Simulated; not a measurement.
Computed with an electronic-structure code on PBE0-D4/def2-TZVP structures; ΔE is electronic, products minus reactants. CBS: MP2 limit from def2 TZ/QZ plus the TZ coupled-cluster correction, frozen cores. This one scheme is used for every species. Functionals use def2-TZVPP. B3LYP here is the variant with VWN-RPA as its local correlation; programs differ in this. For Ga outer-core shells are correlated without core-valence functions, which leaves a few kJ/mol of doubt a bond. Scalar relativity is left out up to krypton. One conformer a species, not always the lowest.

Reaction (ligand exchange at a Ga–O bond): `[OH][GaH][Cl]` + `CCNC` → `CC[N](C)[GaH][Cl]` + H₂O

| level | ΔE (kJ/mol) | difference from CCSD(T)/CBS |
| --- | --- | --- |
| PBE-D4 | 14.9 | 6.6 |
| r2SCAN-D4 | 20.5 | 12.2 |
| PBE0-D4 | 15.5 | 7.2 |
| B3LYP-D4 | 15.7 | 7.4 |
| ωB97X-V | 21.9 | 13.6 |
| ωB97M-V | 20.1 | 11.8 |
| B2PLYP | 23.6 | 15.3 |
| PBE | 24.4 | 16.1 |
| r2SCAN | 23.3 | 15.0 |
| PBE0 | 24.2 | 15.9 |
| B3LYP | 30.9 | 22.6 |
| HF/def2-TZVPP | 41.5 | 33.2 |
| MP2/def2-TZVPP | 9.2 | 0.9 |
| SCS-MP2/def2-TZVPP | 16.0 | 7.7 |
| CCSD/def2-TZVPP | 16.4 | 8.1 |
| CCSD(T)/def2-TZVPP | 12.4 | 4.1 |
| HF/def2-QZVPP | 41.7 | 33.4 |
| MP2/def2-QZVPP | 6.9 | -1.4 |
| SCS-MP2/def2-QZVPP | 14.2 | 5.9 |
| HF/CBS(def2) | 41.7 | 33.4 |
| MP2/CBS(def2) | 5.1 | -3.2 |
| CCSD/CBS(def2) | 12.2 | 3.9 |
| CCSD(T)/CBS | 8.3 | 0 |

Largest T1 diagnostic among the species: 0.013.

In def2-TZVPP, CCSD(T) changes the Hartree–Fock value by −29.1 kJ/mol (the triples alone add −3.9 kJ/mol) and MP2 changes it by −32.3 kJ/mol. The D4 term adds −15.3 kJ/mol with B3LYP and −8.7 kJ/mol with PBE0; it sums over pairs of atoms, weighted by their polarisabilities, and B3LYP, whose exchange is more repulsive, gets the larger term.

CCSD(T)/CBS has its own doubt, a few kJ/mol and more with outer-core shells, so smaller differences from it don't rank the levels.

Wall-clock times of runs on species here (3 to 15 atoms): CCSD(T)/def2-QZVPP single point, 1.4 s on 2 threads; r2SCAN-D4/def2-TZVPP single point (4 runs), 0.45 to 14 s each on 2 to 4 threads, plus one NVIDIA H100 GPU for one of the runs; wB97M-V/def2-TZVPP single point (4 runs), 0.55 to 15 s each on 2 to 4 threads, plus one NVIDIA H100 GPU for one of the runs; PBE0-D4/def2-TZVP vibrational analysis (3 runs), 0.8 s to 2 min each on 2 to 4 threads. The processor was AMD EPYC 7R13 (where recorded). Some hosts and some GPUs were shared, and the program was a development build.
